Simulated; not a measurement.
System: LaO, charge 0, multiplicity 2. The spin state was set by rule; other spins were not relaxed. SMILES: [O]=[La]
Geometry: optimised at B3LYP-D3(BJ)/def2-TZVP.

Quantity: vertical electron affinity (to the singlet state of charge -1; a negative value means that the extra electron is unbound and the number depends on the basis; each state is the SCF solution reached for its spin; for the singlet the Hartree-Fock reference is unstable and T1 is 0.032), in eV. Correlated levels leave the core frozen unless marked. Open shells are spin-unrestricted. No spin-orbit coupling. Frozen are the shells of the preceding noble gas and the d and f shells that filled before the atom's block. In def2 rows, elements after Kr have scalar-relativistic effective core potentials. Anions need diffuse functions: def2-D sets add few. 

```
level                 program  vertical electron affinity (eV)
--------------------  -------  -------------------------------
SVWN5/def2-TZVPD      unnamed                                …
r2SCAN/def2-TZVPD     unnamed                                …
B3LYP/def2-TZVPD      unnamed                             1.02
PBE0/def2-TZVPD       unnamed                                …
BHLYP/def2-TZVPD      unnamed                             0.89
CAM-B3LYP/def2-TZVPD  unnamed                             0.96
wB97M-V/def2-TZVPD    unnamed                             1.04
wB97X/def2-TZVPD      unnamed                             1.22
CCSD/def2-SVPD        unnamed                             0.92
CCSD/def2-QZVPPD      unnamed                             0.97
```

### Question
Some entries are withheld; supply them.

### Answer

- SVWN5/def2-TZVPD, vertical electron affinity (eV): 1.13
- r2SCAN/def2-TZVPD, vertical electron affinity (eV): 0.84
- PBE0/def2-TZVPD, vertical electron affinity (eV): 0.95
